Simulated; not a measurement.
Reactions of `[OH][AlH][CH2]F`.

Isolated molecules relaxed with PBE0-D4/def2-TZVP; ΔE leaves out vibrations. CCSD(T)/CBS is the MP2 limit (def2-TZVPP, def2-QZVPP) plus CCSD(T) − MP2 in def2-TZVPP, frozen cores. This one scheme is used for every species, atoms too. Functionals use def2-TZVPP. Open shells (•) are unrestricted, without spin–orbit coupling. Spin–orbit coupling would lower the free atoms: a little for Al, C, F, O. Bonds to Br are less sure, by a few kJ/mol each and by 10 to 20 or more in all where they break to atoms, as the def2 sets lack core-valence functions. Scalar relativity is left out up to krypton. Each species was taken in one conformer, which may not be the lowest.

```csv
reaction,r2SCAN-D4 (kJ/mol),CCSD(T)/CBS(def2) (kJ/mol)
`[OH][AlH][CH2]F` + CH₃NH₂ → `C[NH][AlH][OH]` + fluoromethane,-114,-115
`[OH][AlH][CH2]F` + CH₃SH → `C[S][AlH][CH2]F` + H₂O,27,25
`[OH][AlH][CH2]F` + CH₃SH → `[OH][AlH][CH2]S` + fluoromethane,-23,-25
`[OH][AlH][CH2]F` → Al• + C• + F• + 4 H• + O•,2804,2810
`[OH][AlH][CH2]F` + HCl → `[OH][AlH][Cl]` + fluoromethane,-195,-194
`[OH][AlH][CH2]F` + H–F → `F[CH2][AlH][F]` + H₂O,-45,-44
`[OH][AlH][CH2]F` + silanol → `F[CH2][AlH][O][SiH3]` + H₂O,-21,-25
`[OH][AlH][CH2]F` + HBr → `F[CH2][AlH][Br]` + H₂O,-24,-28
`[OH][AlH][CH2]F` + NH₃ → `[NH2][AlH][OH]` + fluoromethane,-116,-117
`[OH][AlH][CH2]F` + `C=C[SiH3]` → `FC/C=C/[SiH3]` + `[OH][AlH2]`,-4,-2
```

Largest T1 diagnostic: 0.018, for Al•.

Wall times of runs on species here (2 to 12 atoms): PBE0-D4/def2-TZVPP single point (21 runs), 0.15 to 4.1 s each; PBE0-D4/def2-TZVP vibrational analysis (19 runs), 0.8 s to 2.7 min each. They ran on 2 to 4 threads of various AMD EPYC, Arm Neoverse and Intel Xeon processors (where recorded). Some hosts were shared, so the times are rough. The program was a development build.
